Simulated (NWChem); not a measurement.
System meant: C₂H₉BO; SMILES of its parts B.O(C)C

The following NWChem deck was run.

```
start job
memory heap 200 mb stack 900 mb global 1100 mb
geometry units angstroms noautoz
  B      0.069347    -1.596028     0.000000
  H     -0.446646    -2.007088    -1.034499
  H     -0.446646    -2.007088     1.034499
  H      1.303602    -1.613028     0.000000
  C      0.088849     0.693260     1.199641
  O     -0.311589     0.010610     0.000000
  C      0.088849     0.693260    -1.199641
  H      1.196741     0.711484     1.279547
  H     -0.335061     0.120495     2.041666
  H     -0.319130     1.723336     1.181121
  H     -0.319130     1.723336    -1.181121
  H      1.196741     0.711484    -1.279547
  H     -0.335061     0.120495    -2.041666
end
basis spherical
  * library def2-svp
end
dft
  odft
  mult 2
  xc b3lyp
  iterations 150
  mulliken
end
task dft energy
```

End of the output:

```
                                 NWChem DFT Module
                                 -----------------

 Summary of "ao basis" -> "ao basis" (spherical)
 ------------------------------------------------------------------------------
       Tag                 Description            Shells   Functions and Types
 ---------------- ------------------------------  ------  ---------------------
 B                          def2-svp                 6       14   3s2p1d
 H                          def2-svp                 3        5   2s1p
 C                          def2-svp                 6       14   3s2p1d
 O                          def2-svp                 6       14   3s2p1d

 Summary of "ao basis" -> "ao basis" (spherical)
 ------------------------------------------------------------------------------
       Tag                 Description            Shells   Functions and Types
 ---------------- ------------------------------  ------  ---------------------
 B                          def2-svp                 6       14   3s2p1d
 H                          def2-svp                 3        5   2s1p
 C                          def2-svp                 6       14   3s2p1d
 O                          def2-svp                 6       14   3s2p1d

      Symmetry analysis of basis
      --------------------------

        a'         58
        a"         43

  number of electrons :                   34
  multiplicity        :                    2
 ------------------------------------------------------------------------
  no. of electrons and multiplicity not compatible                  34
 ------------------------------------------------------------------------
 ------------------------------------------------------------------------
  current input line :
    28: task dft energy
 ------------------------------------------------------------------------
 ------------------------------------------------------------------------
 There is an error in the input file
 ------------------------------------------------------------------------
 For more information see the NWChem manual at https://nwchemgit.github.io

0: no. of electrons and multiplicity not compatible:Received an Error in Communication
```

**Question.** Find the fault in this run and fix the input.

**Answer.** The input was rejected before any calculation. Cause: the multiplicity doesn't fit the number of electrons (an even count wants an odd multiplicity, and the reverse). This input runs:
```
start job
memory heap 200 mb stack 900 mb global 1100 mb
geometry units angstroms noautoz
  B      0.069347    -1.596028     0.000000
  H     -0.446646    -2.007088    -1.034499
  H     -0.446646    -2.007088     1.034499
  H      1.303602    -1.613028     0.000000
  C      0.088849     0.693260     1.199641
  O     -0.311589     0.010610     0.000000
  C      0.088849     0.693260    -1.199641
  H      1.196741     0.711484     1.279547
  H     -0.335061     0.120495     2.041666
  H     -0.319130     1.723336     1.181121
  H     -0.319130     1.723336    -1.181121
  H      1.196741     0.711484    -1.279547
  H     -0.335061     0.120495    -2.041666
end
basis spherical
  * library def2-svp
end
dft
  xc b3lyp
  iterations 150
  mulliken
end
task dft energy
```
It converges to -181.53237 Ha (B3LYP/def2-SVP).
